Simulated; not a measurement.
def2 core potentials replace the inner electrons of Sn.

Cartesian coordinates (Å):
```xyz
55

Sn     1.2844     0.5708    -0.0336
O     -0.1565     2.1531    -0.1415
Sn    -2.2025     2.2396     0.4227
O     -2.8730     0.2190     0.3529
Sn    -1.8581    -1.6452     0.5380
O      0.1445    -1.2431    -0.0448
O      0.6636     0.4570    -2.0772
Sn    -0.3427     2.3232    -2.2629
O     -2.3513     1.9019    -1.6865
Sn    -3.4898     0.1031    -1.6941
O     -2.0558    -1.4654    -1.5849
Sn    -0.0012    -1.5689    -2.1484
O      2.7700     2.1291    -0.6110
O      1.6705     3.2492    -2.2729
C      2.6569     3.0048    -1.5176
H      3.5550     3.6560    -1.6761
O     -0.8641     4.4549    -1.9522
O     -2.0739     4.4061    -0.0127
C     -1.5168     4.9718    -0.9991
H     -1.6162     6.0871    -1.0322
O     -4.3439     2.7956     0.4044
O     -5.2193     1.3800    -1.1624
C     -5.2697     2.3194    -0.3159
H     -6.2747     2.7967    -0.1854
O     -4.9732    -1.4195    -1.0722
O     -3.8706    -2.5626     0.5721
C     -4.8630    -2.2985    -0.1685
H     -5.7711    -2.9324     0.0001
O     -1.3535    -3.7780     0.2388
O     -0.1630    -3.7365    -1.7129
C     -0.7113    -4.2986    -0.7211
H     -0.6171    -5.4142    -0.6854
O      2.1313    -2.1448    -2.1153
O      3.0235    -0.6738    -0.6108
C      3.0661    -1.6398    -1.4243
H      4.0715    -2.1154    -1.5565
H     -2.0655     2.4787     2.1198
H     -1.6818    -1.7504     2.2460
H     -0.5017     2.4507    -3.9682
H     -3.9574     0.0114    -3.3447
H     -0.1370    -1.8123    -3.8433
C      1.7731     0.6492     2.0917
C      2.8040    -0.3650     2.4575
C      2.4374    -1.6900     2.7805
C      3.4134    -2.6515     3.0771
C      4.7751    -2.3085     3.0534
C      5.1518    -0.9946     2.7300
C      4.1765    -0.0344     2.4320
H      0.7967     0.4790     2.5868
H      2.0962     1.6929     2.2606
H      1.3722    -1.9687     2.7891
H      3.1075    -3.6781     3.3296
H      5.5414    -3.0631     3.2867
H      6.2163    -0.7159     2.7065
H      4.4768     0.9890     2.1583
```
Charge 0, multiplicity 1.

Problem. What total energy, vertical electron affinity (Delta-SCF) and LUMO does CAM-B3LYP-D3(BJ)/def2-SVP // PBE-D3(BJ)/def2-SVP give?

Solution. 
```yaml
total_energy: -3144.4874 Ha
vertical electron affinity (Delta-SCF): 0.45 eV
LUMO: -0.78 eV
```
